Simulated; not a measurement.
Calculated with an electronic-structure code (gas phase, PBE0-D4/def2-TZVP geometries, no zero-point term in ΔE). CBS: MP2 limit from def2 TZ/QZ plus the TZ coupled-cluster correction, frozen cores. DFT in def2-TZVPP. B3LYP here is the variant with VWN-RPA as its local correlation; programs differ in this. For Br, Se outer-core shells are correlated without core-valence functions, which leaves a few kJ/mol of doubt a bond. Scalar relativity is left out up to krypton. One conformer a species, not always the lowest.

Consider the redistribution: `N[SiH]([SeH])Br` + `C[O][AlH][CH2]F` → `C[O][AlH][SeH]` + `N[SiH](Br)CF`.

Problem. Is it downhill or uphill in electronic energy at CCSD(T)/CBS, and by how much? (An estimate is asked.)

Solution. The calculation gave: Downhill: ΔE = -65.9 kJ/mol.

Problem. What do these levels give: PBE-D4, PBE0-D4, B3LYP-D4, ωB97X-V, r2SCAN, B3LYP, HF/def2-TZVPP, SCS-MP2/def2-TZVPP, HF/def2-QZVPP, MP2/def2-QZVPP, MP2/CBS(def2), CCSD/CBS(def2)? (An estimate is asked.)

Solution. The calculation gave: PBE-D4 -60.8, PBE0-D4 -64.6, B3LYP-D4 -63.0, ωB97X-V -65.4, r2SCAN -67.0, B3LYP -64.1, HF/def2-TZVPP -75.3, SCS-MP2/def2-TZVPP -67.4, HF/def2-QZVPP -74.7, MP2/def2-QZVPP -65.2, MP2/CBS(def2) -64.2, CCSD/CBS(def2) -66.7 kJ/mol.

Largest T1 diagnostic among the species: 0.012.

In def2-TZVPP, CCSD(T) changes the Hartree–Fock value by +6.4 kJ/mol (the triples alone add +0.8 kJ/mol) and MP2 changes it by +8.2 kJ/mol. From PBE to PBE0 (25 % exact exchange), in def2-TZVPP and without D4, ΔE moves by −3.7 kJ/mol.

Wall-clock times of runs on species here (8 to 11 atoms): PBE-D4/def2-TZVPP single point (4 runs), 1.9 to 3.4 s each; B3LYP-D4/def2-TZVPP single point (4 runs), 3.7 to 6.5 s each; PBE0-D4/def2-TZVP relaxation (4 runs), 18 to 62 s each; CCSD(T)/def2-TZVPP single point (4 runs), 90 s to 4 min each. They ran on 4 threads of various Arm Neoverse processors. The hosts were shared, and the program was a development build.
